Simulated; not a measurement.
Reactions of `C=N[SiH2][SiH2]O`.

Computed with an electronic-structure code on PBE0-D4/def2-TZVP structures; ΔE is electronic, products minus reactants. CCSD(T)/CBS is the MP2 limit (def2-TZVPP, def2-QZVPP) plus CCSD(T) − MP2 in def2-TZVPP, frozen cores. This one scheme is used for every species, atoms too. Functionals use def2-TZVPP. Open shells (•) are unrestricted, without spin–orbit coupling. Spin–orbit coupling would lower the free atoms: a little for C, O, Si. Bonds to Br are less sure, by a few kJ/mol each and by 10 to 20 or more in all where they break to atoms, as the def2 sets lack core-valence functions. Scalar relativity is left out up to krypton. One conformer a species, not always the lowest.

| reaction | B2PLYP (kJ/mol) | PBE-D4 (kJ/mol) | r2SCAN-D4 (kJ/mol) | CCSD(T)/CBS(def2) (kJ/mol) |
| --- | --- | --- | --- | --- |
| `C=N[SiH2][SiH2]O` + H₂ → `O[SiH2][SiH3]` + `C=N` | 11 | 16 | 18 | 14 |
| `C=N[SiH2][SiH2]O` + H–F → `C=N[SiH2]F` + `O[SiH3]` | -164 | -127 | -151 | -152 |
| `C=N[SiH2][SiH2]O` → C• + 7 H• + N• + O• + 2 Si• | 4153 | 4251 | 4194 | 4208 |
| `C=N[SiH2][SiH2]O` + HBr → `O[SiH2][SiH2]Br` + `C=N` | -59 | -59 | -60 | -64 |
| `C=N[SiH2][SiH2]O` + CH₃OH → `CO[SiH2][SiH2]O` + `C=N` | -47 | -36 | -42 | -46 |
| `C=N[SiH2][SiH2]O` + HCl → `C=N[SiH2]Cl` + `O[SiH3]` | -122 | -98 | -114 | -117 |
| `C=N[SiH2][SiH2]O` + PH₃ → `O[SiH2][SiH2]P` + `C=N` | 14 | 2 | 8 | 7 |
| `C=N[SiH2][SiH2]O` + `CCl` → `O[SiH2][SiH2]CCl` + `C=N` | 51 | 45 | 49 | 44 |
| `C=N[SiH2][SiH2]O` + `B1CN1` → `C=N[SiH2]N1BC1` + `O[SiH3]` | -92 | -63 | -82 | -90 |
| `C=N[SiH2][SiH2]O` + CH₃NH₂ → `C=N[SiH2]NC` + `O[SiH3]` | -70 | -45 | -60 | -68 |

Largest T1 diagnostic: 0.014, for `C=N[SiH2]N1BC1`.

Wall times of runs on species here (2 to 13 atoms): PBE0-D4/def2-TZVPP single point (21 runs), 0.05 to 4.6 s each on 2 to 4 threads, plus one NVIDIA H100 GPU for one of the runs; PBE0-D4/def2-TZVP vibrational analysis (17 runs), 0.15 s to 3 min each on 2 to 4 threads. They ran on various AMD EPYC, Arm Neoverse and Intel Xeon processors (where recorded). Some hosts and some GPUs were shared with other jobs. The program was a development build.
